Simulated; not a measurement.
Problem. The uranium ion U91+, 1s1. All-electron calculation, non-relativistic Kohn-Sham, r2SCAN, spin-polarised, spherical densities, point nucleus; meta-GGA in the generalised Kohn-Sham scheme. Program: a radial shooting solver on a logarithmic mesh with Libxc functionals. Every spin shell is full or empty, so the densities are truly spherical. Functionals are evaluated on that one density, not self-consistently. Rank these orbital-free kinetic functionals by their error against the exact value of the orbitals, and give that value: Thomas-Fermi, von Weizsacker, TF + vW, TF + vW/9, LC94, Perdew 92, Thakkar, PG1, Ernzerhof.

Solution. Exact: 4232.00 hartree. From best to worst, with 100 (|E| - |E exact|)/|E exact| (equal figures are ties): von Weizsacker 0.00, LC94 +2.38, Thakkar +2.57, TF + vW/9 +2.90, Perdew 92 +2.92, Ernzerhof +6.88, Thomas-Fermi -8.21, PG1 +55.51, TF + vW +91.79.

Time and hardware: the calculation behind this took 0.04 s on one thread (processor not recorded).
